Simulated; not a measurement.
Effect of the nuclear size on the protactinium ion Pa2+, [Rn] 5f2 6d1. Calculated with a radial shooting solver on a logarithmic mesh with Libxc functionals: Dirac Kohn-Sham, PBE, spin-unpolarised, spherical densities, finite nucleus; open shells are shared between the two j in proportion to 2j + 1; Fermi nuclear charge, rms radius 5.6995 fm. The rms radius is varied about that value; shifts are against it.

rms radius (fm)	total energy shift (eV)	density at nucleus (e/bohr^3)	1s1/2 shift (meV)	2s1/2 shift (meV)	6s1/2 shift (meV)	6p1/2 shift (meV)	7s1/2 (empty) shift (meV)	6d5/2 shift (meV)	7p1/2 (empty) shift (meV)
4.7363	-102	6.338e+06	-39500	-6590	-20.2	-0.467	-3.41	0.309	-0.210
5.2777	-45.6	5.971e+06	-17700	-2950	-9.03	-0.210	-1.53	0.139	-0.094
5.6995	0	5.723e+06	0.000	0.000	0.000	0.000	0.000	0.000	0.000
5.9674	29.8	5.58e+06	11600	1930	5.89	0.138	0.997	-0.091	0.062
6.9021	138	5.148e+06	53800	8950	27.4	0.649	4.63	-0.421	0.288

Slopes of the eigenvalues against <r^2> in GHz/fm^2, as finite differences over the two radii next to the reference (eigenvalue slopes, not the field-shift constants of lines): 1s1/2 913000, 2s1/2 152000, 6s1/2 465, 6p1/2 10.9, 7s1/2 (empty) 78.7, 6d5/2 -7.15, 7p1/2 (empty) 4.86.

Run times: 5 timed runs behind this took 0.25 s of wall time each, on one thread (processor not recorded).
